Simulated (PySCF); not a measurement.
Isomers of C5H8O4, one GFN2-xTB conformer each. Single-point energies are computed at PBE0/pcSseg-1 (PySCF, gas phase, no added dispersion term), electronic only.

```json
{"SMILES": "O=C(O)C1COCOC1", "GFN2-xTB relative energy (kJ/mol)": "27.6"}
{"SMILES": "CCOC(=O)C(=O)OC", "GFN2-xTB relative energy (kJ/mol)": "64.3"}
{"SMILES": "CC(=O)OC1OCCO1", "GFN2-xTB relative energy (kJ/mol)": "0.0"}
{"SMILES": "COC(=O)[C@@H](C)OC=O", "GFN2-xTB relative energy (kJ/mol)": "46.2"}
{"SMILES": "O=C(O)[C@@H]1CCOCO1", "GFN2-xTB relative energy (kJ/mol)": "36.3"}
{"SMILES": "COC(=O)CC(=O)OC", "GFN2-xTB relative energy (kJ/mol)": "27.8"}
{"SMILES": "COC(=O)COC(C)=O", "GFN2-xTB relative energy (kJ/mol)": "25.1"}
```

Conformers: `[O:1]=[C:2]([OH:3])[CH:4]1[CH2:5][O:6][CH2:7][O:8][CH2:9]1` with O1–C2–O3–H 0°, O1–C2–C4–C5 -58°, C2–C4–C5–O6 173°, C4–C5–O6–C7 -58°, C5–O6–C7–O8 61°, O6–C7–O8–C9 -61°; `[CH3:1][CH2:2][O:3][C:4](=[O:5])[C:6](=[O:7])[O:8][CH3:9]` with C1–C2–O3–C4 83°, C2–O3–C4–O5 1°, O3–C4–C6–O7 -8°, C4–C6–O8–C9 180°; `[CH3:1][C:2](=[O:3])[O:4][CH:5]1[O:6][CH2:7][CH2:8][O:9]1` with C1–C2–O4–C5 179°, C2–O4–C5–O6 -119°, O4–C5–O6–C7 -85°, C5–O6–C7–C8 -20°, O6–C7–C8–O9 1°, C7–C8–O9–C5 19°; `[CH3:1][O:2][C:3](=[O:4])[C@@H:5]([CH3:6])[O:7][CH:8]=[O:9]` with C1–O2–C3–O4 -3°, O2–C3–C5–C6 96°, C3–C5–O7–C8 54°, C5–O7–C8–O9 2°; `[O:1]=[C:2]([OH:3])[C@@H:4]1[CH2:5][CH2:6][O:7][CH2:8][O:9]1` with O1–C2–O3–H -1°, O1–C2–C4–C5 -31°, C2–C4–C5–C6 -77°, C4–C5–C6–O7 -53°, C5–C6–O7–C8 59°, C6–O7–C8–O9 -61°; `[CH3:1][O:2][C:3](=[O:4])[CH2:5][C:6](=[O:7])[O:8][CH3:9]` with C1–O2–C3–O4 -2°, O2–C3–C5–C6 -102°, C3–C5–C6–O7 77°, C5–C6–O8–C9 177°; `[CH3:1][O:2][C:3](=[O:4])[CH2:5][O:6][C:7]([CH3:8])=[O:9]` with C1–O2–C3–O4 2°, O2–C3–C5–O6 163°, C3–C5–O6–C7 -63°, C5–O6–C7–C8 174°.

Task: What does PBE0/pcSseg-1 give for the same structures?

Result: 
```json
{"SMILES": "COC(=O)COC(C)=O", "PBE0/pcSseg-1 E (Eh)": "-495.66846", "PBE0/pcSseg-1 (kJ/mol)": "0.0", "GFN2-xTB (kJ/mol)": "25.1", "point group": "C1"}
{"SMILES": "COC(=O)CC(=O)OC", "PBE0/pcSseg-1 E (Eh)": "-495.66209", "PBE0/pcSseg-1 (kJ/mol)": "16.7", "GFN2-xTB (kJ/mol)": "27.8", "point group": "–"}
{"SMILES": "COC(=O)[C@@H](C)OC=O", "PBE0/pcSseg-1 E (Eh)": "-495.65934", "PBE0/pcSseg-1 (kJ/mol)": "24.0", "GFN2-xTB (kJ/mol)": "46.2", "point group": "C1"}
{"SMILES": "CCOC(=O)C(=O)OC", "PBE0/pcSseg-1 E (Eh)": "-495.65515", "PBE0/pcSseg-1 (kJ/mol)": "34.9", "GFN2-xTB (kJ/mol)": "64.3", "point group": "C1"}
{"SMILES": "CC(=O)OC1OCCO1", "PBE0/pcSseg-1 E (Eh)": "-495.65008", "PBE0/pcSseg-1 (kJ/mol)": "48.3", "GFN2-xTB (kJ/mol)": "0.0", "point group": "–"}
{"SMILES": "O=C(O)C1COCOC1", "PBE0/pcSseg-1 E (Eh)": "-495.64965", "PBE0/pcSseg-1 (kJ/mol)": "49.4", "GFN2-xTB (kJ/mol)": "27.6", "point group": "Cs"}
{"SMILES": "O=C(O)[C@@H]1CCOCO1", "PBE0/pcSseg-1 E (Eh)": "-495.64840", "PBE0/pcSseg-1 (kJ/mol)": "52.7", "GFN2-xTB (kJ/mol)": "36.3", "point group": "C1"}
```

GFN2-xTB puts CC(=O)OC1OCCO1 lowest instead; measured from each level's own lowest isomer, the values differ by up to 48.3 kJ/mol (CC(=O)OC1OCCO1: 0.0 against 48.3). As drawn, the highest has an O–H bond, which the lowest lacks. Neighbours about 10 kJ/mol apart or less (COC(=O)CC(=O)OC and COC(=O)[C@@H](C)OC=O; CC(=O)OC1OCCO1 and O=C(O)C1COCOC1; O=C(O)C1COCOC1 and O=C(O)[C@@H]1CCOCO1) can change places with a better method, another conformer or zero-point energy.

Task: Which frontier levels, dipoles and rotational constants go with these structures?

Result: 
```csv
SMILES,"HOMO (eV, PBE0/pcSseg-1)",LUMO (eV),dipole (D),"A, B, C (MHz)"
COC(=O)COC(C)=O,-8.06,0.20,1.74,"3950, 928.0, 893.8"
COC(=O)CC(=O)OC,-8.12,-0.29,0.58,"3706, 877.5, 815.6"
COC(=O)[C@@H](C)OC=O,-8.13,0.00,2.40,"2304, 1406, 1053"
CCOC(=O)C(=O)OC,-7.84,-1.54,0.53,"4248, 854.8, 768.3"
CC(=O)OC1OCCO1,-7.98,0.29,3.82,"3792, 1000, 978.6"
O=C(O)C1COCOC1,-7.94,-0.15,1.34,"3524, 1068, 981.3"
O=C(O)[C@@H]1CCOCO1,-7.74,-0.18,0.97,"2745, 1470, 1198"
```

Task: As an exercise, what shares would exp(−E/RT) give at 1000 K from these electronic energies alone (no entropy, no degeneracies)?

Result: RT = 8.314 kJ/mol: COC(=O)COC(C)=O 82.5 %, COC(=O)CC(=O)OC 11.0 %, COC(=O)[C@@H](C)OC=O 4.6 %, CCOC(=O)C(=O)OC 1.2 %, CC(=O)OC1OCCO1 0.2 %, O=C(O)C1COCOC1 0.2 %, O=C(O)[C@@H]1CCOCO1 0.1 %.

Time and hardware: 7 timed runs behind this (PBE0/pcSseg-1 NMR shielding; inputs of 17 atoms) needed 26 s to 2.1 min of wall time each (median 37 s), on one thread of Intel Xeon at 2.5 GHz (where recorded). Some hosts were shared with other jobs, which can slow a run.
